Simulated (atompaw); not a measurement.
**PBE PAW (atompaw) dataset for gold (Au), scalar-relativistic all-electron reference.**

* Element: gold (Au)
* Generator: atompaw 4.2.0.5
* Type: PAW
* Functional: PBE
* Relativity: scalar-relativistic
* Frozen core: [Kr] 4d10 4f14
* Valence charge: 19
* Reference configuration: 5s2 5p6 5d9 6s2 6p0
* Partial waves: 5s (bound): rc 1.60 bohr; 6s (bound): rc 2.20 bohr; 5p (bound): rc 1.50 bohr; 6p (bound, empty): rc 1.45 bohr; 5d (bound): rc 2.20 bohr; 5d channel at 0.4 Ry: rc 2.20 bohr
* Local potential: bessel scheme, radius 1.60 bohr
* Core correction: smooth core density matched at 1.45 bohr
* Augmentation charge: besselshape compensation charge, radius 1.75 bohr; PAW radius 2.20 bohr; waves and projectors: custom rrkj vanderbiltortho

All-electron outer shells of the reference configuration (PBE, scalar-relativistic, ld1.x):

```tsv
shell	level (eV)	outermost node (bohr)	outermost maximum (bohr)
4d	-328.94	0.20	0.41
5s	-111.29	0.48	0.84
4f	-84.16	–	0.37
5p	-62.53	0.52	0.96
5d	-8.95	0.56	1.20
6s	-6.66	1.11	2.27
6p	-1.10	1.31	3.38
```

Task: Does the generator finish with these settings?

Result: Yes, a potential is produced.

Task: Estimate the cutoffs (Ry, on a coarse ladder) from which the occupation-weighted sum of valence levels, in a spherical-Bessel basis at the reference potential, stays within 10 and 1 mRy of its value at 400 Ry.

Result: 40 Ry and 70 Ry.

Task: Does the potential have ghost states?

Result: No extra level below or beside the all-electron valence levels (s, p, d, f tested).

Task: Is the overlap operator S = 1 + Σ q|β⟩⟨β| positive definite (Bessel basis up to 400 Ry)?

Result: Yes: its lowest eigenvalue is 0.18 (p channel).

The atompaw run behind this took 29 s (wall time) on one thread (processor not recorded).
